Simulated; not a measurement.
## Nudged elastic band run: CH5ClF2Si

The input (input.yaml):

```yaml
crystal:
  periodic: [false, false, false]
  atoms:
    - { symbol: Si, position_ang: [-0.822222, -0.212089, -0.592807] }
    - { symbol: C, position_ang: [0.771464, -0.977164, -0.078626] }
    - { symbol: F, position_ang: [-1.235878, -0.702698, -2.075042] }
    - { symbol: F, position_ang: [-0.60956, 1.404587, -0.719292] }
    - { symbol: H, position_ang: [-1.981648, -0.432616, 0.30051] }
    - { symbol: H, position_ang: [0.099241, 2.217163, 0.921049] }
    - { symbol: Cl, position_ang: [0.463596, 2.099083, 2.156123] }
    - { symbol: H, position_ang: [0.664676, -2.065505, 0.045572] }
    - { symbol: H, position_ang: [1.548695, -0.788112, -0.834881] }
    - { symbol: H, position_ang: [1.101636, -0.54255, 0.877494] }
basis:
  gaussian: { orbitals: def2-SVP }
hamiltonian:
  xc: pbe0
  dispersion: d4
neb:
  order_check: false
  images: 8
  f_tol: 0.05
  max_iterations: 60
  climbing: false
  final_atoms:
    - { symbol: Si, position_ang: [-1.78102969, 0.58196186, -0.38172579] }
    - { symbol: C, position_ang: [1.72346303, -0.60269086, 0.30646066] }
    - { symbol: F, position_ang: [-1.65758116, -1.00888976, -0.21290646] }
    - { symbol: F, position_ang: [-0.71899543, 1.03539444, -1.49597953] }
    - { symbol: H, position_ang: [-3.14061314, 0.92898777, -0.82260188] }
    - { symbol: H, position_ang: [1.65821782, -0.0002612, 1.2226024] }
    - { symbol: Cl, position_ang: [-1.31140538, 1.47295657, 1.38103173] }
    - { symbol: H, position_ang: [0.93545036, -1.36706885, 0.31740444] }
    - { symbol: H, position_ang: [1.58510032, 0.04737661, -0.56787877] }
    - { symbol: H, position_ang: [2.70739327, -1.08766758, 0.2536932] }
  initial_path:
    images:
      - { positions_ang: [[-0.822222, -0.212089, -0.592807], [0.771464, -0.977164, -0.078626], [-1.235878, -0.702698, -2.075042], [-0.60956, 1.404587, -0.719292], [-1.981648, -0.432616, 0.30051], [0.099241, 2.217163, 0.921049], [0.463596, 2.099083, 2.156123], [0.664676, -2.065505, 0.045572], [1.548695, -0.788112, -0.834881], [1.101636, -0.54255, 0.877494]] }
      - { positions_ang: [[-0.85161032, -0.09681798, -0.53480945], [0.81227332, -0.9012104, -0.03576129], [-1.21432069, -0.71319785, -1.957723], [-0.60899161, 1.43654004, -0.83981786], [-2.0266887, -0.32358758, 0.31316256], [0.20404151, 1.82211684, 0.91908579], [0.28014499, 2.02192685, 2.03474222], [0.63837096, -1.96941602, 0.08424615], [1.50891654, -0.72189647, -0.8441847], [1.25786401, -0.55435844, 0.86115958]] }
      - { positions_ang: [[-0.88099864, 0.01845304, -0.47681191], [0.85308265, -0.82525681, 0.00710342], [-1.19276337, -0.72369769, -1.840404], [-0.60842323, 1.46849309, -0.96034371], [-2.07172939, -0.21455916, 0.32581513], [0.30884201, 1.42707069, 0.91712259], [0.09669398, 1.94477069, 1.91336144], [0.61206591, -1.87332703, 0.12292029], [1.46913807, -0.65568094, -0.8534884], [1.41409201, -0.56616687, 0.84482515]] }
      - { positions_ang: [[-0.91038696, 0.13372406, -0.41881436], [0.89389197, -0.74930321, 0.04996813], [-1.17120606, -0.73419754, -1.723085], [-0.60785484, 1.50044613, -1.08086957], [-2.11677009, -0.10553073, 0.33846769], [0.41364252, 1.03202453, 0.91515938], [-0.08675704, 1.86761454, 1.79198066], [0.58576087, -1.77723805, 0.16159444], [1.42935961, -0.58946541, -0.8627921], [1.57032002, -0.57797531, 0.82849073]] }
      - { positions_ang: [[-0.93977528, 0.24899508, -0.36081682], [0.9347013, -0.67334962, 0.09283284], [-1.14964875, -0.74469738, -1.60576601], [-0.60728646, 1.53239917, -1.20139542], [-2.16181078, 0.00349769, 0.35112026], [0.51844303, 0.63697837, 0.91319618], [-0.27020805, 1.79045839, 1.67059989], [0.55945583, -1.68114907, 0.20026859], [1.38958115, -0.52324988, -0.8720958], [1.72654802, -0.58978375, 0.8121563]] }
      - { positions_ang: [[-1.04630947, 0.33722295, -0.33736335], [1.04047897, -0.63174149, 0.13562025], [-1.19650465, -0.77871869, -1.39886206], [-0.61944595, 1.49137778, -1.28769404], [-2.29058469, 0.15478699, 0.22633005], [0.69166267, 0.3905979, 0.94670211], [-0.46743042, 1.72088878, 1.58447863], [0.58954187, -1.60354505, 0.23047219], [1.39362618, -0.43041781, -0.84242889], [1.9049655, -0.65035237, 0.7428451]] }
      - { positions_ang: [[-1.22998953, 0.39840768, -0.34845396], [1.21122498, -0.62447883, 0.17833035], [-1.31177378, -0.83626146, -1.10237316], [-0.64433332, 1.37738195, -1.33976541], [-2.5030918, 0.34833719, -0.03590294], [0.93330146, 0.29288313, 1.01567718], [-0.67842416, 1.65890573, 1.53361691], [0.67601899, -1.544426, 0.25220525], [1.44149472, -0.31096921, -0.77379136], [2.10557244, -0.75968117, 0.62055713]] }
      - { positions_ang: [[-1.41366958, 0.45959241, -0.35954457], [1.381971, -0.61721617, 0.22104045], [-1.42704291, -0.89380422, -0.80588426], [-0.66922069, 1.26338611, -1.39183678], [-2.71559891, 0.54188738, -0.29813592], [1.17494025, 0.19516835, 1.08465225], [-0.8894179, 1.59692267, 1.48275518], [0.76249611, -1.48530695, 0.27393831], [1.48936325, -0.1915206, -0.70515383], [2.30617938, -0.86900997, 0.49826915]] }
      - { positions_ang: [[-1.59734964, 0.52077714, -0.37063518], [1.55271701, -0.60995351, 0.26375056], [-1.54231203, -0.95134699, -0.50939536], [-0.69410806, 1.14939028, -1.44390816], [-2.92810602, 0.73543757, -0.5603689], [1.41657904, 0.09745357, 1.15362733], [-1.10041164, 1.53493962, 1.43189345], [0.84897323, -1.4261879, 0.29567138], [1.53723179, -0.072072, -0.6365163], [2.50678632, -0.97833878, 0.37598117]] }
      - { positions_ang: [[-1.78102969, 0.58196186, -0.38172579], [1.72346303, -0.60269086, 0.30646066], [-1.65758116, -1.00888976, -0.21290646], [-0.71899543, 1.03539444, -1.49597953], [-3.14061314, 0.92898777, -0.82260188], [1.65821782, -0.0002612, 1.2226024], [-1.31140538, 1.47295657, 1.38103173], [0.93545036, -1.36706885, 0.31740444], [1.58510032, 0.04737661, -0.56787877], [2.70739327, -1.08766758, 0.2536932]] }
```

Launched with:

```bash
$ dft run input.yaml --threads 2 --pin off --max-ram 3072MiB --backend cpu --events-out ev --progress --plain --runs-dir out
```

Output, in part (warnings, iteration lines, the closing report on the highest movable image, with atoms numbered from 0):

```
NEB end point (image 0): max|allowed force component| = 7.602e-3 eV/Å (the criterion of neb.relax_end_points is 1.000e-2)
NEB end point (image 9): max|allowed force component| = 1.230e-2 eV/Å (the criterion of neb.relax_end_points is 1.000e-2)
NEB iter   1: max|band force component| = 1.106e1 eV/Å  barrier→ = 3.1785 eV  barrier← = 3.9754 eV  Δτ_max = 0.2000 Å  (257 SCF iters)
NEB iter   2: max|band force component| = 4.969e0 eV/Å  barrier→ = 1.7603 eV  barrier← = 2.5573 eV  Δτ_max = 0.2000 Å  (233 SCF iters)
NEB iter   3: max|band force component| = 1.664e0 eV/Å  barrier→ = 1.7666 eV  barrier← = 2.5636 eV  Δτ_max = 0.1461 Å  (223 SCF iters)
NEB iter   4: max|band force component| = 7.174e-1 eV/Å  barrier→ = 1.7639 eV  barrier← = 2.5608 eV  Δτ_max = 0.1773 Å  (224 SCF iters)
NEB iter   5: max|band force component| = 4.499e-1 eV/Å  barrier→ = 1.5219 eV  barrier← = 2.3189 eV  Δτ_max = 0.2000 Å  (225 SCF iters)
NEB iter   6: max|band force component| = 7.785e-1 eV/Å  barrier→ = 1.5056 eV  barrier← = 2.3025 eV  Δτ_max = 0.0982 Å  (225 SCF iters)
NEB iter   7: max|band force component| = 2.527e-1 eV/Å  barrier→ = 1.5987 eV  barrier← = 2.3956 eV  Δτ_max = 0.0448 Å  (219 SCF iters)
NEB iter   8: max|band force component| = 9.143e-2 eV/Å  barrier→ = 1.6383 eV  barrier← = 2.4352 eV  Δτ_max = 0.0354 Å  (217 SCF iters)
NEB iter   9: max|band force component| = 7.624e-2 eV/Å  barrier→ = 1.6096 eV  barrier← = 2.4066 eV  Δτ_max = 0.0604 Å  (207 SCF iters)
NEB iter  10: max|band force component| = 8.852e-2 eV/Å  barrier→ = 1.6081 eV  barrier← = 2.4051 eV  Δτ_max = 0.0303 Å  (215 SCF iters)
NEB iter  11: max|band force component| = 5.616e-2 eV/Å  barrier→ = 1.5507 eV  barrier← = 2.3477 eV  Δτ_max = 0.0302 Å  (221 SCF iters)
NEB iter  12: max|band force component| = 7.840e-2 eV/Å  barrier→ = 1.4862 eV  barrier← = 2.2831 eV  Δτ_max = 0.0152 Å  (226 SCF iters)
NEB iter  13: max|band force component| = 6.725e-2 eV/Å  barrier→ = 1.4883 eV  barrier← = 2.2852 eV  Δτ_max = 0.0152 Å  (214 SCF iters)
NEB iter  14: max|band force component| = 4.748e-2 eV/Å  barrier→ = 1.5215 eV  barrier← = 2.3184 eV  Δτ_max = 0.0000 Å  (421 SCF iters)
Total energy: -26929.55072783 eV, -989.6427357426 hartree
Atom 0 at    -0.874588     0.216061    -0.383931 Å, force     0.320867    -0.484717    -0.321235 eV/Å
Atom 1 at     0.888153    -0.624731     0.057587 Å, force    -0.349562     0.019636    -0.213515 eV/Å
Atom 2 at    -1.169210    -0.979663    -1.431731 Å, force    -0.224300    -0.188242    -0.529135 eV/Å
Atom 3 at    -0.534952     1.516280    -1.278197 Å, force     0.010127    -0.097918     0.031180 eV/Å
Atom 4 at    -2.210856     0.338520     0.257839 Å, force     0.471926    -0.132939     0.133730 eV/Å
Atom 5 at     0.424348     0.491564     1.076464 Å, force    -0.170147     0.785922     0.730078 eV/Å
Atom 6 at    -0.232443     1.578551     1.714486 Å, force     0.440733     0.046131     0.370790 eV/Å
Atom 7 at     0.662587    -1.695441     0.143690 Å, force    -0.026128    -0.058834    -0.083258 eV/Å
Atom 8 at     1.327365    -0.413510    -0.929720 Å, force     0.051860    -0.152337    -0.098202 eV/Å
Atom 9 at     1.719595    -0.427532     0.773612 Å, force    -0.525376     0.263299    -0.020431 eV/Å
Dipole moment:     0.318994    -0.338287     0.241402 e Å
```

It converged. No image climbed, so the highest image needn't sit at the top of the path. The orbitals stay closed-shell, which can raise the energy where a bond breaks towards radicals; this wasn't checked here.

Final band (atoms are numbered from 1 in the order of the input):

| image | path coordinate (Å) | energy (eV) | Si1–C2 (Å) | H6–Cl7 (Å) | Si1–Cl7 (Å) |
| --- | --- | --- | --- | --- | --- |
| 0 | 0.00 | 0.00 | 1.84 | 1.29 | 3.81 |
| 1 | 0.87 | 0.08 | 1.84 | 1.29 | 3.61 |
| 2 | 1.74 | 0.24 | 1.85 | 1.28 | 3.56 |
| 3 | 2.61 | 0.47 | 1.88 | 1.29 | 3.19 |
| 4 | 3.48 | 1.52 | 2.00 | 1.42 | 2.58 |
| 5 | 4.35 | 1.12 | 2.46 | 1.99 | 2.20 |
| 6 | 5.22 | 0.00 | 3.02 | 2.21 | 2.07 |
| 7 | 6.10 | -0.65 | 3.49 | 2.51 | 2.04 |
| 8 | 6.97 | -0.79 | 3.74 | 2.99 | 2.03 |
| 9 | 7.84 | -0.80 | 3.76 | 3.32 | 2.03 |

The run took 5.2 min on 2 threads of Intel(R) Xeon(R) Platinum 8259CL CPU @ 2.50GHz (Skylake/Cascade Lake) (shared host), peak memory 0.27 GiB.
